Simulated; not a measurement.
Breaking the As1–H2 bond in AsH3 (SMILES [AsH3]) (multiplicity 1 held, fragments rigid). Energies count from the point at 1.525 Å.
Geometry at that point (charge 0, multiplicity 1):
```
atom    x (Å)    y (Å)    z (Å)
----  -------  -------  -------
As     0.0004   0.0004   0.0708
H     -0.2814   1.2323  -0.7831
H     -0.9371  -0.8619  -0.7681
H      1.2044  -0.3827  -0.7836
```

Restricted levels (R-, RO-) in cc, def2 and unpolarised 6-31G sets keep to the state of the molecule at rest. U- levels take the lowest unrestricted solution at each point, which mixes spins at long bonds. Active spaces are followed from a long bond inwards. Full CI gives the lowest state of the spin. Levels need not reach the same state.

Correlated levels freeze the cores. Filled d and f shells under p-block atoms count as core.

The values were computed with an electronic-structure code.

```tsv
level	energy at R = 4.881 Å (kcal/mol)
R-HF/6-31G	161.04
R-SCS-MP2/6-31G	?
R-CCSD/6-31G	66.07
U-CCSD/6-31G	63.56
U-CCSD(T)/6-31G	63.72
SC-NEVPT2 on CASSCF(2,2)/6-31G	63.19
FIC-MRCISD on CASSCF(2,2)/6-31G	63.67
FIC-MRCISD+Q on CASSCF(2,2)/6-31G	63.65
FCI/6-31G	63.74
```

At this length restricted coupled cluster ends too high (R-CCSD 66.07 against 63.74 kcal/mol from full CI), which is a failure of the method on a closed-shell reference and not the bond's true energy.

Q: What belongs in the gaps?

A: 
- R-SCS-MP2/6-31G, energy at R = 4.881 Å (kcal/mol): 71.19

Doubts at one or more of the structures used: a restricted determinant that unrestricted orbitals would lower (R-HF/6-31G, R-SCS-MP2/6-31G, R-CCSD/6-31G); other coupled-cluster roots lie near (R-CCSD/6-31G); T1 above 0.05 (R-CCSD/6-31G); a spin-contaminated determinant (U-CCSD/6-31G, U-CCSD(T)/6-31G).
